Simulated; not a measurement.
Program: an electronic-structure code. Geometries: PBE0-D4/def2-TZVP. ΔE: electronic, gas phase. CCSD(T)/CBS adds triple-zeta CCSD(T) − MP2 to the extrapolated MP2 energy (def2 sets, frozen cores). Functionals use def2-TZVPP. B3LYP here is the variant with VWN-RPA as its local correlation; programs differ in this. For Ge outer-core shells are correlated without core-valence functions, which leaves a few kJ/mol of doubt a bond. Scalar relativity is left out up to krypton. One conformer a species, not always the lowest.

`OCCOCCO` + `[NH2][GeH3]` → `OC[NH][GeH3]` + `COCCO`  (substitution at a C–C bond)

(1) Is it downhill or uphill in electronic energy at CCSD(T)/CBS, and by how much? (Best estimate.)

(2) What do these levels give: PBE-D4, r2SCAN-D4, PBE0-D4, B3LYP-D4, ωB97X-V, PBE, r2SCAN, CCSD/def2-TZVPP, HF/def2-QZVPP, SCS-MP2/def2-QZVPP, HF/CBS(def2), CCSD/CBS(def2)? (Best estimate.)

Largest T1 diagnostic among the species: 0.011.

Answers

(1) The program gave: Uphill: ΔE = +4.3 kcal/mol.

(2) Computed: PBE-D4 3.1, r2SCAN-D4 3.7, PBE0-D4 3.7, B3LYP-D4 3.1, ωB97X-V 3.8, PBE 3.4, r2SCAN 3.7, CCSD/def2-TZVPP 4.2, HF/def2-QZVPP 4.7, SCS-MP2/def2-QZVPP 4.1, HF/CBS(def2) 4.8, CCSD/CBS(def2) 4.5 kcal/mol.

Wall-clock times of runs on species here (7 to 17 atoms): PBE-D4/def2-TZVPP single point (4 runs), 1.2 to 12 s each on 2 to 4 threads, plus one NVIDIA H100 GPU for one of the runs; PBE0-D4/def2-TZVP vibrational analysis, 38 s on 2 threads. They ran on AMD EPYC 7R13 or Arm Neoverse V1 (where recorded). Some hosts and some GPUs were shared, and the program was a development build.
